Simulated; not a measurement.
Compare A (`FC1([SeH])C=N1`) with its isomer B (`FC1N=C[Se]1`).

Computed with an electronic-structure code on PBE0-D4/def2-TZVP structures; ΔE is electronic, products minus reactants. CBS: MP2 limit from def2 TZ/QZ plus the TZ coupled-cluster correction, frozen cores. Functionals use def2-TZVPP. B3LYP here is the variant with VWN-RPA as its local correlation; programs differ in this. For Se outer-core shells are correlated without core-valence functions, which leaves a few kJ/mol of doubt a bond. Scalar relativity is left out up to krypton. One conformer a species, not always the lowest.

A:

Z-matrix (Å, degrees):
```
C
Se 1 1.927
C 1 1.417 2 126.3
F 1 1.360 2 112.1 3 -159.6
N 1 1.466 2 118.4 3 61.7
H 2 1.469 1 93.5 3 104.6
H 3 1.082 1 154.4 2 -82.9
```

B:

Z-matrix (Å, degrees):
```
C
N 1 1.438
F 1 1.337 2 114.5
Se 1 2.031 2 93.0 3 -121.2
H 1 1.092 2 112.5 3 126.8
C 2 1.274 1 98.4 3 126.1
H 6 1.087 2 126.0 1 173.7
```

(1) Which is lower in electronic energy at CCSD(T)/CBS, and by how much? (An estimate is asked.)

(2) Give E(B) − E(A) in kJ/mol with B3LYP-D4, CCSD/def2-TZVPP, ωB97M-V, r2SCAN-D4, B3LYP, MP2/def2-TZVPP, CCSD(T)/def2-TZVPP. (Estimate.)

Largest T1 diagnostic: 0.013.

Answers

(1) The calculation gave: B, by 92.6 kJ/mol.

(2) The program gave: B3LYP-D4 -91.0, CCSD/def2-TZVPP -88.4, ωB97M-V -83.3, r2SCAN-D4 -91.9, B3LYP -89.8, MP2/def2-TZVPP -92.6, CCSD(T)/def2-TZVPP -93.0. None reverses the order clearly.

From PBE to PBE0 (25 % exact exchange), in def2-TZVPP and without D4, E(B) − E(A) moves by +3.2 kJ/mol. In def2-TZVPP, CCSD(T) changes the Hartree–Fock value by −14.1 kJ/mol (the triples alone add −4.6 kJ/mol) and MP2 changes it by −13.7 kJ/mol.

Wall times of runs on species here (7 atoms): PBE0-D4/def2-TZVPP single point (2 runs), 2.3 to 2.4 s each; B3LYP-D4/def2-TZVPP single point (2 runs), 3.4 s each; B97M-V/def2-TZVPP single point, 6.5 s; wB97M-V/def2-TZVPP single point (2 runs), 8.5 s each; PBE0-D4/def2-TZVP vibrational analysis, 86 s; CCSD(T)/def2-TZVPP single point (2 runs), 94 to 96 s each. They ran on 4 threads of Arm Neoverse V1 or Arm Neoverse V2 (where recorded). Some hosts were shared, and the program was a development build.
